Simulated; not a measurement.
Computed with an electronic-structure code on PBE0-D4/def2-TZVP structures; ΔE is electronic, products minus reactants. CCSD(T)/CBS is the MP2 limit (def2-TZVPP, def2-QZVPP) plus CCSD(T) − MP2 in def2-TZVPP, frozen cores. This one scheme is used for every species. Each species was taken in one conformer, which may not be the lowest.

`FC([SiH3])O[SiH3]` → `FCO[SiH3]` + `[SiH2]`  (silylene formation by 1,1-elimination)

| species | MP2/def2-TZVPP energy (Eh) |
| --- | --- |
| `FC([SiH3])O[SiH3]` | -795.14827 |
| `FCO[SiH3]` | -504.93065 |
| `[SiH2]` | -290.13578 |

Q: Work out ΔE.

A: ΔE = (-504.93065) + (-290.13578) − (-795.14827) = 0.08184 Eh = +214.9 kJ/mol. CCSD(T)/CBS gives +205.5 kJ/mol.

Largest T1 diagnostic among the species: 0.014.

From PBE to PBE0 (25 % exact exchange), in def2-TZVPP and without D4, ΔE moves by +4.6 kJ/mol. The D4 term adds +13.2 kJ/mol with B3LYP and +7.3 kJ/mol with PBE0; it sums over pairs of atoms, weighted by their polarisabilities, and B3LYP, whose exchange is more repulsive, gets the larger term.

B3LYP here is the variant with VWN-RPA as its local correlation; programs differ in this.

Wall times of runs on species here (3 to 12 atoms): CCSD(T)/def2-QZVPP single point, 2.1 s on 2 threads; CCSD(T)/def2-TZVPP single point (3 runs), 0.35 s to 4.1 min each on 2 to 4 threads. The processor was Arm Neoverse V1 (where recorded). Some hosts were shared with other jobs. The program was a development build.
